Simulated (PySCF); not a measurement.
CrO$_{3}$ (SMILES [O]=[Cr](=[O])=[O]), singlet, at a GFN2-xTB geometry (such geometries of metal compounds can be far from the true shape); B3LYP/6-31G, C-PCM(tetrahydrofuran) run with PySCF.

Input for PySCF:
```python
from pyscf import gto, scf, dft, solvent

mol = gto.M(
    atom='''
Cr    0.12707131   -0.10612278   -0.15324601
O    -1.15167588   -0.97261966    0.05067432
O    -0.20759183    1.29828977   -0.73909642
O     0.97805377   -0.00730177    1.14816015
''',
    basis='6-31g',
    verbose=4,
)

mf = dft.RKS(mol)
mf.xc = 'b3lyp'
mf = mf.PCM()
mf.with_solvent.method = 'C-PCM'
mf.with_solvent.eps = 7.4257
mf.kernel()
```

What the program printed (banner, timings and long lists left out):

```
PySCF version 2.14.0

[INPUT] verbose = 4
[INPUT] num. atoms = 4
[INPUT] num. electrons = 48
[INPUT] charge = 0
[INPUT] spin (= nelec alpha-beta = 2S) = 0
[INPUT] symmetry False subgroup None
[INPUT] Mole.unit = angstrom
[INPUT] Symbol           X                Y                Z      unit          X                Y                Z       unit  Magmom
[INPUT]  1 Cr     0.127071310000  -0.106122780000  -0.153246010000 AA    0.240129974190  -0.200542989777  -0.289592988582 Bohr   0.0
[INPUT]  2 O     -1.151675880000  -0.972619660000   0.050674320000 AA   -2.176351997467  -1.837984780768   0.095760586349 Bohr   0.0
[INPUT]  3 O     -0.207591830000   1.298289770000  -0.739096420000 AA   -0.392291704397   2.453412095625  -1.396689813447 Bohr   0.0
[INPUT]  4 O      0.978053770000  -0.007301770000   1.148160150000 AA    1.848253760398  -0.013798345525   2.169708230640 Bohr   0.0

nuclear repulsion = 234.964411947641
number of shells = 26
number of NR pGTOs = 156
number of NR cGTOs = 54
basis = 6-31g
ecp = {}

******** <class 'pyscf.solvent._attach_solvent.PCMRKS'> ********
method = PCMRKS
initial guess = minao
damping factor = 0
level_shift factor = 0
DIIS = <class 'pyscf.scf.diis.CDIIS'>
diis_start_cycle = 1
diis_space = 8
diis_damp = 0
SCF conv_tol = 1e-09
SCF conv_tol_grad = None
SCF max_cycles = 50
direct_scf = True
direct_scf_tol = 1e-13
XC library pyscf.dft.libxc version 7.1.2
    S. Lehtola, C. Steigemann, M. J. T. Oliveira, and M. A. L. Marques,  SoftwareX 7, 1–5 (2018)
XC functionals = b3lyp
    P. J. Stephens, F. J. Devlin, C. F. Chabalowski, and M. J. Frisch,  J. Phys. Chem. 98, 11623 (1994)
radial grids:
    Treutler-Ahlrichs [JCP 102, 346 (1995); DOI:10.1063/1.469408] (M4) radial grids

becke partition: Becke, JCP 88, 2547 (1988); DOI:10.1063/1.454033
pruning grids: <function nwchem_prune>
grids dens level: 3
symmetrized grids: False
atomic radii adjust function: <function treutler_atomic_radii_adjust>
small_rho_cutoff = 0
******** <class 'pyscf.solvent.pcm.PCM'> (In testing) ********

WARN: PCM is an experimental feature. It is still in testing.
Features and APIs may be changed in the future.

lebedev_order = 29 (302 grids per sphere)
eps = 7.4257
frozen = False
Set gradient conv threshold to 3.16228e-05
Initial guess from minao.
tot grids = 63152
PCM E_diel = -0.00125497640764095
Solvent Energy = -0.00125497640764095
init E= -1270.10377594628
  HOMO = -0.440661916639686  LUMO = -0.279964767993108  gap/eV = 4.37279
PCM E_diel = -0.0464094568227952
Solvent Energy = -0.0464094568227952
cycle= 1 E= -1269.4834505144  delta_E= 0.62  |g|= 1.71  |ddm|= 2.76
  HOMO = -0.239834920153596  LUMO = -0.169267554906259  gap/eV = 1.92024
PCM E_diel = -0.184350835768743
Solvent Energy = -0.184350835768743
cycle= 2 E= -1256.95744543376  delta_E= 12.5  |g|= 7.85  |ddm|= 4.31
  HOMO = -0.254420013009934  LUMO = -0.172297821276827  gap/eV = 2.23466
PCM E_diel = -0.00898169908868776
Solvent Energy = -0.00898169908868776
cycle= 3 E= -1269.90941589597  delta_E=  -13  |g|= 0.717  |ddm|= 3.71
  HOMO = -0.337657727684246  LUMO = -0.216452066251853  gap/eV = 3.29817
PCM E_diel = -0.0105954907678961
Solvent Energy = -0.0105954907678961
cycle= 4 E= -1269.96635771376  delta_E= -0.0569  |g|= 0.415  |ddm|= 0.39
  HOMO = -0.32327338998327  LUMO = -0.197970531607427  gap/eV = 3.40966
PCM E_diel = -0.0120687725569278
Solvent Energy = -0.0120687725569278
cycle= 5 E= -1269.98204212212  delta_E= -0.0157  |g|= 0.274  |ddm|= 0.0824
  HOMO = -0.324207378057734  LUMO = -0.190273663160244  gap/eV = 3.64452
PCM E_diel = -0.0148881823842957
Solvent Energy = -0.0148881823842957
cycle= 6 E= -1269.99340551647  delta_E= -0.0114  |g|= 0.0385  |ddm|= 0.0866
  HOMO = -0.324140588644177  LUMO = -0.18945286211851  gap/eV = 3.66504
PCM E_diel = -0.0151597706832889
Solvent Energy = -0.0151597706832889
cycle= 7 E= -1269.9935768914  delta_E= -0.000171  |g|= 0.0203  |ddm|= 0.0159
  HOMO = -0.324051606751771  LUMO = -0.188610967923483  gap/eV = 3.68553
PCM E_diel = -0.0154272909941274
Solvent Energy = -0.0154272909941274
cycle= 8 E= -1269.99364765834  delta_E= -7.08e-05  |g|= 0.00401  |ddm|= 0.0109
  HOMO = -0.324059517378926  LUMO = -0.188702817825505  gap/eV = 3.68324
PCM E_diel = -0.0153900777853043
Solvent Energy = -0.0153900777853043
cycle= 9 E= -1269.99365004972  delta_E= -2.39e-06  |g|= 0.00113  |ddm|= 0.00118
  HOMO = -0.324063884653893  LUMO = -0.188745424868879  gap/eV = 3.68220
PCM E_diel = -0.0153719774420625
Solvent Energy = -0.0153719774420625
cycle= 10 E= -1269.9936502525  delta_E= -2.03e-07  |g|= 0.000188  |ddm|= 0.000538
  HOMO = -0.324064520193011  LUMO = -0.188736121812366  gap/eV = 3.68247
PCM E_diel = -0.0153741044280474
Solvent Energy = -0.0153741044280474
cycle= 11 E= -1269.99365025644  delta_E= -3.95e-09  |g|= 0.000114  |ddm|= 0.000131
  HOMO = -0.324064665394894  LUMO = -0.188733229435513  gap/eV = 3.68256
PCM E_diel = -0.0153746459498666
Solvent Energy = -0.0153746459498666
cycle= 12 E= -1269.99365025916  delta_E= -2.72e-09  |g|= 1.54e-05  |ddm|= 7.61e-05
  HOMO = -0.324064956447617  LUMO = -0.188733616622284  gap/eV = 3.68255
PCM E_diel = -0.0153744041026616
Solvent Energy = -0.0153744041026616
cycle= 13 E= -1269.99365025921  delta_E= -4.96e-11  |g|= 3.71e-06  |ddm|= 1.43e-05
  HOMO = -0.324064978820017  LUMO = -0.188732617703166  gap/eV = 3.68258
PCM E_diel = -0.0153747696728091
Solvent Energy = -0.0153747696728091
Extra cycle  E= -1269.99365025912  delta_E= 8.78e-11  |g|= 2.39e-05  |ddm|= 1.04e-05
converged SCF energy = -1269.99365025912
```
